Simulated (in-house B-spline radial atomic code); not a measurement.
Orbital energies and mean radii along the 7-electron series, configuration [He] 2s2 2p3. The effective charge is n√(-2ε), a non-relativistic measure. Computed with a radial B-spline atomic code at the basis-set limit: Dirac-Hartree-Fock, average of the configuration, finite nuclei.

```csv
ion,Z,energy of 2p1/2 (Eh),mean radius of 2p1/2 (bohr),energy of 2p3/2 (Eh),mean radius of 2p3/2 (bohr),energy of 1s1/2 (Eh),mean radius of 1s1/2 (bohr),energy of 2s1/2 (Eh),mean radius of 2s1/2 (bohr),effective charge of 2p1/2
Ac82+,89,-1039.41,0.046902,-912.28,0.056028,-4314.61,0.014292,-1055.59,0.057913,91.188
Th83+,90,-1068.74,0.046073,-934.52,0.05533,-4429.1,0.014065,-1085.23,0.056967,92.466
Pa84+,91,?,?,?,?,?,?,?,?,?
U85+,92,-1129.32,0.044457,-979.85,0.053979,-4664.99,0.01362,-1146.47,0.055124,95.05
Np86+,93,-1160.61,0.043668,-1002.94,0.053325,-4786.67,0.013402,-1178.14,0.054223,96.358
Pu87+,94,?,?,?,?,?,?,?,?,?
Am88+,95,-1225.28,0.042127,-1050.01,0.052058,-5036.48,0.012979,-1243.45,0.052472,99.006
Cm89+,96,-1258.71,0.041372,-1073.98,0.051444,-5165.49,0.012771,-1277.26,0.051614,100.35
Bk90+,97,-1292.9,0.040629,-1098.24,0.050843,-5296.87,0.012567,-1311.78,0.050771,101.7
```

(1) Fill in the row of Pa84+.

(2) Fill in the row of Pu87+.

(3) How does the screening of 2p1/2 change?

Answers

(1) energy of 2p1/2 (Eh): -1098.7; mean radius of 2p1/2 (bohr): 0.045258; energy of 2p3/2 (Eh): -957.04; mean radius of 2p3/2 (bohr): 0.054647; energy of 1s1/2 (Eh): -4546.11; mean radius of 1s1/2 (bohr): 0.01384; energy of 2s1/2 (Eh): -1115.56; mean radius of 2s1/2 (bohr): 0.056036; effective charge of 2p1/2: 93.753.

(2) energy of 2p1/2 (Eh): -1192.59; mean radius of 2p1/2 (bohr): 0.042891; energy of 2p3/2 (Eh): -1026.33; mean radius of 2p3/2 (bohr): 0.052685; energy of 1s1/2 (Eh): -4910.22; mean radius of 1s1/2 (bohr): 0.01319; energy of 2s1/2 (Eh): -1210.41; mean radius of 2s1/2 (bohr): 0.053342; effective charge of 2p1/2: 97.676.

(3) Z less the effective charge goes from -2.19 at Z = 89 to -4.70 at Z = 97; as the effective charge is taken from the energy by the non-relativistic formula, relativistic binding enters this too.

Time and hardware: 9 timed runs behind this needed 0.28 to 0.45 s of wall time each (median 0.37 s), on one thread (processor not recorded).
